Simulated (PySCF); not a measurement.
A PySCF script (with the pyscf-properties extension) for the NMR shieldings of `C=C[Se][Si@@H](N=C)NC`, C₄H₁₀N₂SeSi, on a GFN2-xTB geometry:

```python
import basis_set_exchange as bse
import numpy as np
from pyscf import gto, dft
from pyscf.prop import nmr

atoms = """
C     2.861957   -0.673193    0.448975
C     3.004794    0.227645   -0.508819
Se    1.656610    1.238300   -1.376046
Si   -0.238865    0.570539   -0.272171
N    -1.488570    1.467107   -1.042957
C    -2.160396    2.466778   -0.719852
N    -0.553566   -1.050285   -0.707568
C    -1.737693   -1.772740   -0.316002
H     1.903993   -0.938234    0.862025
H     3.719490   -1.178091    0.862216
H     3.981952    0.475665   -0.903079
H    -0.043947    0.835385    1.164862
H    -2.094218    2.985043    0.240801
H    -2.875400    2.872941   -1.431292
H     0.223084   -1.656868   -0.919455
H    -1.617405   -2.281095    0.646697
H    -2.559859   -1.066396   -0.232249
H    -1.990721   -2.516181   -1.072505
"""
names = dict.fromkeys(["C", "Se", "Si", "N", "H"], "pcSseg-1")
basis = {el: gto.basis.parse(bse.get_basis(n, elements=[el], fmt="nwchem")) for el, n in names.items()}
mol = gto.M(atom=atoms, basis=basis, charge=0, verbose=0)
mf = dft.RKS(mol, xc="PBE0")
mf.grids.level = 2
mf.grids.alignment = dft.numint.BLKSIZE   # the property module wants whole blocks of grid points
mf.conv_tol = 1e-9
mf.kernel()

calc = nmr.RKS(mf)   # GIAO
C = mf.mo_coeff
Co = C[:, mf.mo_occ > 0]
resp = mf.gen_response(singlet=True, hermi=2)
def vind(x):   # induced exchange potential for any number of trial vectors
    d = np.einsum("pi,xij,qj->xpq", C, 2 * x.reshape(-1, C.shape[1], Co.shape[1]), Co, optimize=True)
    return np.einsum("xpq,pi,qj->xij", resp(d - d.transpose(0, 2, 1)), C, Co, optimize=True).ravel()
mo1, _ = nmr.rhf.solve_mo1(calc, with_cphf=vind)
sigma = calc.kernel(mo1)
for i, s in enumerate(sigma):   # ppm
    w = np.linalg.eigvalsh((s + s.T) / 2)
    print("%2d %-2s iso %8.1f  s11 %8.1f  s22 %8.1f  s33 %8.1f" % (i, mol.atom_pure_symbol(i), w.mean(), *w))
```

**Question.** What does it print?

**Answer.** 
```
 0 C  iso     64.3  s11    -46.3  s22     82.2  s33    157.1
 1 C  iso     43.9  s11    -68.1  s22     49.7  s33    150.1
 2 Se iso   1730.2  s11   1329.1  s22   1633.7  s33   2227.9
 3 Si iso    371.7  s11    331.7  s22    357.9  s33    425.4
 4 N  iso   -162.8  s11   -574.4  s22   -175.5  s33    261.5
 5 C  iso      7.5  s11    -90.9  s22    -17.5  s33    131.0
 6 N  iso    234.3  s11    209.9  s22    231.1  s33    261.7
 7 C  iso    157.1  s11    132.4  s22    151.0  s33    187.9
 8 H  iso     26.1  s11     22.8  s22     24.9  s33     30.7
 9 H  iso     26.1  s11     22.9  s22     24.7  s33     30.7
10 H  iso     25.1  s11     21.6  s22     24.1  s33     29.7
11 H  iso     25.4  s11     21.8  s22     23.8  s33     30.6
12 H  iso     22.6  s11     20.1  s22     21.7  s33     25.9
13 H  iso     22.7  s11     21.5  s22     22.3  s33     24.4
14 H  iso     30.8  s11     21.1  s22     32.2  s33     39.2
15 H  iso     28.8  s11     22.8  s22     27.0  s33     36.5
16 H  iso     29.3  s11     24.3  s22     28.4  s33     35.3
17 H  iso     28.8  s11     23.4  s22     26.5  s33     36.4
```

These numbers come from an equivalent density-fitted implementation of the same equations, which agrees with the script to about 0.01 ppm for H and up to a few tenths of a ppm for heavy atoms, so last digits may differ.

Relativistic effects, spin–orbit coupling among them, are left out; they matter for Se and for the light atoms bonded to it.

Size and cost of the density-fitted run: 217 basis functions, 83 s wall time on 1 thread of an Arm Neoverse N1, shared host; peak memory 1.1 GiB.
